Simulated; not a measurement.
All-electron atom: Po39+ in [Ar] 3d10 4s2 4p5.5 4d9 5p0.5 (fractional occupations, a model configuration).

Calculated with a radial shooting solver on a logarithmic mesh with Libxc functionals: Dirac Kohn-Sham, BLYP, spin-unpolarised, spherical densities, point nucleus; open shells are shared between the two j in proportion to 2j + 1.

Energy parts (Ry):
part                        energy
total                  -42660.0098
kinetic                 50463.6844
electron-nucleus      -102691.3851
Hartree                 10246.7941
exchange-correlation     -679.1032

Orbitals (lengths in bohr, moments of r in powers of bohr; r(max) is where P^2 peaks; r(90%) holds 90 % of the orbital's charge):
| orbital | occ. | eigenvalue (Ry) | r(max) | r(90%) | <r^2> |
|---|---|---|---|---|---|
| 1s1/2 | 2 | -6967.567 | 0.009468 | 0.0285 | 0.0003352 |
| 2s1/2 | 2 | -1357.571 | 0.05545 | 0.102 | 0.005015 |
| 2p1/2 | 2 | -1309.472 | 0.04041 | 0.0887 | 0.003517 |
| 2p3/2 | 4 | -1128.893 | 0.04836 | 0.101 | 0.004695 |
| 3s1/2 | 2 | -421.5959 | 0.1557 | 0.246 | 0.03205 |
| 3p1/2 | 2 | -400.1661 | 0.1449 | 0.238 | 0.02903 |
| 3p3/2 | 4 | -358.9759 | 0.1607 | 0.260 | 0.03504 |
| 3d3/2 | 4 | -324.4086 | 0.1245 | 0.234 | 0.02658 |
| 3d5/2 | 6 | -315.7088 | 0.1288 | 0.240 | 0.02818 |
| 4s1/2 | 2 | -179.3977 | 0.3371 | 0.491 | 0.1346 |
| 4p1/2 | 1.83333 | -170.0002 | 0.3325 | 0.492 | 0.1331 |
| 4p3/2 | 3.66667 | -157.5706 | 0.3592 | 0.527 | 0.1536 |
| 4d3/2 | 3.6 | -142.6220 | 0.3435 | 0.523 | 0.1469 |
| 4d5/2 | 5.4 | -140.0639 | 0.3509 | 0.533 | 0.1527 |
| 4f5/2 | 0 | -122.0899 | 0.2891 | 0.502 | 0.1287 |
| 4f7/2 | 0 | -121.3517 | 0.2920 | 0.506 | 0.1309 |
| 5s1/2 | 0 | -97.77954 | 0.6234 | 0.851 | 0.4199 |
| 5p1/2 | 0.166667 | -93.41332 | 0.6289 | 0.864 | 0.4292 |
| 5p3/2 | 0.333333 | -88.48665 | 0.6677 | 0.911 | 0.4790 |

The highest occupied level is 5p3/2 at -1203.9 eV. The configuration is held as typed, so some empty levels lie below it. Summed over all electrons, <r^2> = 3.235 bohr^2, which gives a Langevin (diamagnetic) susceptibility term of -2.56 x 10^-6 cm^3/mol.

Time and hardware: the calculation behind this needed 0.12 s of wall time on one thread (processor not recorded).
